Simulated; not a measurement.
The same isomerisation along the group O, S, Se.

Gas-phase electronic energies from the program, PBE0-D4/def2-TZVP geometries. CCSD(T)/CBS is the MP2 limit (def2-TZVPP, def2-QZVPP) plus CCSD(T) − MP2 in def2-TZVPP, frozen cores. Functionals use def2-TZVPP. For Se outer-core shells are correlated without core-valence functions, which leaves a few kJ/mol of doubt a bond. Scalar relativity is left out up to krypton.

| reaction | LDA (SPW92) (eV) | B2PLYP (eV) |
| --- | --- | --- |
| `C=C1CO1` → `CC1=CO1` | 1.67 | 1.54 |
| `C=C1CS1` → `CC1=CS1` | 0.99 | 0.89 |
| `C=C1C[Se]1` → `CC1=C[Se]1` | 0.76 | 0.67 |

**Question.** Give the CCSD(T)/CBS values in the same order. (Estimate.)

**Answer.** The calculation gave: 1.57, 0.85, 0.67 eV.

Largest T1 diagnostic: 0.029, for `CC1=CO1`, so its coupled-cluster energy is less sure.

Wall times of runs on species here: PBE0-D4/def2-TZVP vibrational analysis (6 runs), 75 s to 2.6 min each. They ran on 2 threads of Arm Neoverse V1 or Arm Neoverse V2. Shared hosts; development build.
